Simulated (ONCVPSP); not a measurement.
# Cutoff test, Ni, ONCV

```
Element                 : Ni (Z = 28)
Generator               : ONCVPSP 4.0.1
Type                    : optimised norm-conserving Vanderbilt (ONCV)
Functional              : PBE
Relativity              : scalar-relativistic
Frozen core             : [Ne]
Valence charge          : 18
Reference configuration : 3s2 3p6 3d8 4s1.5 4p0.5
Partial waves           : 3s+4s: rc 1.20 bohr, ncon 5, nbas 9, qcut 7.9 1/bohr, 2 projectors; 3p+4p: rc 1.20 bohr, ncon 4, nbas 9, qcut 9.2 1/bohr, 2 projectors; 3d: rc 1.20 bohr, ncon 4, nbas 9, qcut 12.1 1/bohr, local
Local potential         : the d channel
Core correction         : none
```

For each optimised wave give the share of its norm inside rc, the residual kinetic energy above qcut (Ha) and the cutoffs (Ha) for errors of 10, 1, 0.1 and 0.01 mHa per electron.

```csv
wave,norm inside rc,residual KE,10 mHa,1 mHa,0.1 mHa,0.01 mHa
3s,0.937,1.2e-03,20.8,33.9,142.8,166.3
4s,0.037,3.2e-04,8.8,25.9,51.0,153.4
3p,0.902,9.2e-05,29.4,36.2,43.0,160.0
4p,0.013,5.3e-06,17.6,27.0,34.7,41.0
3d,0.724,3.0e-05,52.7,61.6,69.1,143.5
```

The occupied waves need 62 Ha and 143 Ha for 1 and 0.1 mHa. Note: ghosts flagged at negative energy: s at -197.0 eV; no localised positive-energy state flagged. A true bound ghost makes a file unfit for plane-wave use.

Time and hardware: the ONCVPSP run behind this took 4 s of wall time on one thread (processor not recorded).
